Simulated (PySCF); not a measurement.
Ranking problems on computed properties.

Each SMILES stands for a single optimised conformer of the isolated species, non-relativistic unless stated; the electronic structure was computed with PySCF and density fitting.

The conformers computed, where there is a choice (atom-mapped SMILES and torsion angles):
- `[CH3:1][C:2]#[C:3]/[CH:4]=[CH:5]/[N:6]([SiH3:7])[SiH2:8][F:9]`: C4–C5–N6–Si7 178°, C5–N6–Si8–F9 -179°
- `[O:1]=[C:2]([OH:3])[CH:4]=[C:5]1[CH:6]=[CH:7]1`: O1–C2–C4–C5 180°, H–O3–C2–O1 0°
- `[CH3:1][C@H:2]([SiH3:3])[SiH2:4]/[C:5]([C:6]#[N:7])=[CH:8]\[F:9]`: C1–C2–Si4–C5 -175°, C2–Si4–C5–C6 85°
- `[CH2:1]=[CH:2][C@@H:3]([SiH2:4][C:5]#[N:6])[C@H:7]([F:8])[SiH3:9]`: C1–C2–C3–Si4 103°, C2–C3–Si4–C5 -70°, C2–C3–C7–F8 -91°
- `[CH3:1][O:2][CH2:3][P@H+:4]([CH3:5])[CH:6]1[CH2:7][CH2:8]1`: C1–O2–C3–P4 -179°, O2–C3–P4–C5 -58°, C3–P4–C6–C7 -84°
- `[CH3:1][CH2:2][CH2:3][Cl:4]`: C1–C2–C3–Cl4 180°
- `[CH3:1][O:2][C@@H:3]1[CH2:4][P@H+:5]([CH3:6])[C@H:7]1[CH3:8]`: C1–O2–C3–C4 -89°
- `[CH3:1][C:2](=[S:3])[C@H:4]([CH3:5])[S-:6]`: C1–C2–C4–C5 22°
- `[CH3:1][CH2:2][CH2:3][PH2+:4][CH2:5][C:6]([CH3:7])=[O:8]`: C1–C2–C3–P4 57°, C2–C3–P4–C5 150°, C3–P4–C5–C6 70°, P4–C5–C6–C7 -178°
- `[CH3:1][O:2][c:3]1[cH:4][cH:5][cH:6][c:7]([F:8])[cH:9]1`: C1–O2–C3–C4 180°

The conformers of `C=C(C)P(CP)CP` aren't listed.

(1) Rank by dipole moment, lowest first (PBE0/pcSseg-1 at GFN2-xTB geometries).
A. `C1C(C=1)=CC(=O)O`
B. `C=C[C@@H]([SiH2]C#N)[C@H](F)[SiH3]`
C. `C[C@H]([SiH3])[SiH2]/C(C#N)=C\F`
D. `[SiH3]c1cc2ccccc2[pH]1`
E. `C(#C/C=C/N([SiH3])[SiH2]F)C`

(2) Rank by HOMO energy, highest first (PBE0/pcSseg-1 at GFN2-xTB geometries).
A. `C=C[C@@H]([SiH2]C#N)[C@H](F)[SiH3]`
B. `CC#C/C=C/N([SiH3])[SiH2]F`
C. `O=C(O)C=C1C=C1`
D. `[SiH3]C1=CC2=CC=CC=C2P1`
E. `COC[P@H+](C)C1CC1`
F. `CCCCl`
G. `C=C(C)P(CP)CP`

(3) By how much do the two ends of that ranking differ?

(4) Rank by smallest rotational constant, lowest first (GFN2-xTB).
A. `CC(=S)[C@H](C)[S-]`
B. `C=C[C@@H]([SiH2]C#N)[C@H](F)[SiH3]`
C. `CCC[PH2+]CC(C)=O`
D. `CO[C@@H]1C[P@H+](C)[C@H]1C`

(5) By how much do the two ends of that ranking differ?

(6) Rank by HOMO–LUMO gap, lowest first (PBE0/pcSseg-1 at GFN2-xTB geometries).
A. `C=C(C)P(CP)CP`
B. `C=C[C@@H]([SiH2]C#N)[C@H](F)[SiH3]`
C. `FC(Cl)Cl`
D. `COc1cccc(F)c1`
E. `CO[C@@H]1C[P@H+](C)[C@H]1C`
F. `CCCCl`
G. `[SiH3]N([SiH2]F)/C=C/C#CC`
H. `c1cc2c(cc1)[pH]c(c2)[SiH3]`

Results:

(1) E (1.06 D), D (1.25 D), C (2.89 D), B (3.69 D), A (5.11 D).

(2) B (-5.90 eV), G (-6.24 eV), D (-6.70 eV), C (-6.80 eV), A (-7.71 eV), F (-8.31 eV), E (-11.95 eV).

(3) By 6.05 eV, between `CC#C/C=C/N([SiH3])[SiH2]F` and `COC[P@H+](C)C1CC1`.

(4) B (0.611 GHz), C (0.761 GHz), D (1.063 GHz), A (1.578 GHz).

(5) By 0.967 GHz, between `CC(=S)[C@H](C)[S-]` and `C=C[C@@H]([SiH2]C#N)[C@H](F)[SiH3]`.

(6) H (5.28 eV), G (5.71 eV), A (6.10 eV), D (6.41 eV), E (6.93 eV), B (7.23 eV), C (8.80 eV), F (9.17 eV).

Cost: 13 timed runs behind this (PBE0/pcSseg-1 NMR shielding; inputs of 5 to 22 atoms) took 4.4 s to 2.7 min of wall time each (median 42 s), on one thread of various AMD EPYC, Arm Neoverse and Intel Xeon processors (where recorded). Some hosts were shared, so the times are rough.
